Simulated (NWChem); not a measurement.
|  | SMILES | formula | geometry optimised at |
|---|---|---|---|
| A | C[TeH] | CH4Te | PBE0/def2-SVP |
| B | [CH3][InH2] | CH5In | PBE0/def2-SVP |
| C | [CH3][GaH2] | CH5Ga | PBE0/def2-SVP |
| D | [OH][Pb][I] | PbHOI, singlet | PBE0/def2-SVP |

Problem. Rank by static isotropic polarisability, lowest first, as NWChem gives it at CAM-B3LYP/def2-SVPD; def2 core potentials past Kr. Flexible species stand in one conformer each, which need not be the lowest.

Solution. C (44.5 bohr³), B (53.3 bohr³), A (56.5 bohr³), D (87.9 bohr³)
